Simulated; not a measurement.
Family: Si29H36 with surface Si-H replaced by Si-OCH3. All species are isolated molecules in the gas phase. Each species was relaxed from one start; no search for lower structures was made at this level.

The numbers are results of PBE-D3(BJ)/def2-SVP, not measurements. All candidates: neutral, multiplicity 1.

```json
{
  "LUMO": "-2.52 eV",
  "HOMO–LUMO gap": "3.28 eV",
  "vertical ionisation energy (Delta-SCF)": "7.20 eV"
}
```

Question: Say which member has these values.
A) Si29H36 nanodot
B) Si29H34(OCH3)2 nanodot, groups spread as far apart as possible
C) Si29H35(OCH3)1 nanodot, groups spread as far apart as possible

Answer: B, Si29H34(OCH3)2 nanodot, groups spread as far apart as possible. The others give Si29H36 nanodot: -2.43 eV, 3.78 eV, 7.55 eV; Si29H35(OCH3)1 nanodot, groups spread as far apart as possible: -2.45 eV, 3.46 eV, 7.37 eV
